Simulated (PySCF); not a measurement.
A side-by-side comparison of computed properties.

First species: C9H16O.
Numbering: `[OH:1][CH2:2][C@H:3]1[CH2:4][C:5]12[CH2:6][CH2:7][CH2:8][CH2:9][CH2:10]2` (hydrogens: H11 on O1; H12, H13 on C2; H14 on C3; H15, H16 on C4; H17, H18 on C6; H19, H20 on C7; H21, H22 on C8; H23, H24 on C9; H25, H26 on C10)

Second species: C4H12SSi2.
SMILES: `[SiH3]C1([SiH3])CCSC1`

Levels: PBE0/pcSseg-1 for HOMO energy, LUMO energy and HOMO–LUMO gap. Geometries: GFN2-xTB. All species are isolated and taken at one optimised geometry, non-relativistic unless stated; the electronic structure was computed with PySCF and density fitting.

Values for the first species:

- HOMO energy: -7.38 eV
- LUMO energy: 1.40 eV
- HOMO–LUMO gap: 8.78 eV

(1) Estimate the same properties for the second species, and the change in each.

## Answers

(1) 
```csv
property,first,second,second less first
HOMO energy,-7.38 eV,-6.30 eV,+1.08 eV
LUMO energy,1.40 eV,0.19 eV,-1.21 eV
HOMO–LUMO gap,8.78 eV,6.49 eV,-2.29 eV
```

One conformer stands for the species.

Of two timed runs behind this (PBE0/pcSseg-1 NMR shielding; inputs of 19 to 26 atoms), the shorter took 57 s of wall time and the longer 71 s, on one thread of Arm Neoverse N1 or Arm Neoverse V1. The hosts were shared with other jobs.
